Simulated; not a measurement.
Reaction (ligand exchange at a Ge–C bond): `[F][GeH2][CH2][GaH2]` + `BO` → `B[O][GeH2][F]` + `[CH3][GaH2]`

Computed with an electronic-structure code on PBE0-D4/def2-TZVP structures; ΔE is electronic, products minus reactants. CBS: MP2 limit from def2 TZ/QZ plus the TZ coupled-cluster correction, frozen cores. This one scheme is used for every species. DFT in def2-TZVPP. B3LYP here is the variant with VWN-RPA as its local correlation; programs differ in this. HSE06 is defined as in plane-wave codes. For Ga, Ge outer-core shells are correlated without core-valence functions, which leaves a few kJ/mol of doubt a bond. Scalar relativity is left out up to krypton. One conformer a species, not always the lowest. Close contacts that the SMILES don't draw, and that count in the energies: Ga···F 2.25 Å in `[F][GeH2][CH2][GaH2]`.

Is it downhill or uphill in electronic energy at CCSD(T)/CBS, and by how much? (Estimate.)

The program gave: Downhill: ΔE = -3.4 kJ/mol.

What do these levels give: B97M-V, r2SCANh-D4, HSE06-D4, CAM-B3LYP-D4, B2PLYP, PBE, B3LYP, HF/def2-SVP, CCSD(T)/def2-SVP, HF/def2-TZVPP, SCS-MP2/def2-TZVPP, CCSD/CBS(def2)? (Best estimate.)

The program gave: B97M-V -10.8, r2SCANh-D4 -4.4, HSE06-D4 -2.3, CAM-B3LYP-D4 -13.0, B2PLYP -14.0, PBE -4.3, B3LYP -18.2, HF/def2-SVP -18.2, CCSD(T)/def2-SVP -0.5, HF/def2-TZVPP -35.1, SCS-MP2/def2-TZVPP -11.4, CCSD/CBS(def2) -7.3 kJ/mol.

Largest T1 diagnostic among the species: 0.014.

In def2-TZVPP, CCSD(T) changes the Hartree–Fock value by +30.4 kJ/mol (the triples alone add +3.8 kJ/mol) and MP2 changes it by +30.9 kJ/mol. The D4 term adds +5.9 kJ/mol with B3LYP and +3.1 kJ/mol with PBE0; it sums over pairs of atoms, weighted by their polarisabilities, and B3LYP, whose exchange is more repulsive, gets the larger term.

Wall-clock times of runs on species here (5 to 10 atoms): HSE06-D4/def2-TZVPP single point, 0.86 s on 2 threads; B3LYP-D4/def2-TZVPP single point (4 runs), 0.85 to 6 s each on 2 to 4 threads; B97M-V/def2-TZVPP single point (4 runs), 2.5 to 13 s each on 2 to 4 threads; PBE0-D4/def2-TZVP vibrational analysis (4 runs), 13 s to 2.8 min each on 2 to 4 threads. The processor was Arm Neoverse V1 (where recorded). Some hosts were shared, so the times are rough. The program was a development build.
